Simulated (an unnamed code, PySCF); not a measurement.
Energy difference 5 R1 + R2 → P1 + P2 + P3 + 3 P4, each structure at its B3LYP-D3(BJ)/def2-SVP stationary point, reached from a drawn start (curvature not checked).
R1: H2 (SMILES [H][H]), charge 0, multiplicity 1.
P1: H2O (SMILES O), charge 0, multiplicity 1.
P2, HCl (SMILES Cl) (charge 0, multiplicity 1):
```xyz
2

Cl     0.00000     0.00000     0.64477
H      0.00000     0.00000    -0.64477
```
P3: NH3 (SMILES N), charge 0, multiplicity 1.
P4: SiH4 (SMILES [SiH4]), charge 0, multiplicity 1.
R2: ClH8NOSi3 (SMILES [SiH3]N[SiH](Cl)O[SiH3]), charge 0, multiplicity 1.

P less R. No zero-point or thermal terms. One arrangement of each flexible species, with no search for the lowest.

Correlated levels freeze the cores. CBS(a, b) extrapolates the correlation energy as X⁻³ and adds the Hartree–Fock energy of set b.

Codes used: unnamed code; PySCF for M06-2X. Each number belongs to the level named beside it.

Question: Give the reaction energy at the level M06-2X/def2-TZVPP.

Answer: 86.3 kcal/mol

Question: Predict the reaction energy from BLYP/def2-TZVPP.

Answer: 64.8 kcal/mol

Question: Predict the reaction energy from MP2/CBS(cc-pV(T+d)Z, cc-pV(Q+d)Z) + ΔCCSD(T)/cc-pV(T+d)Z.

Answer: 76.7 kcal/mol
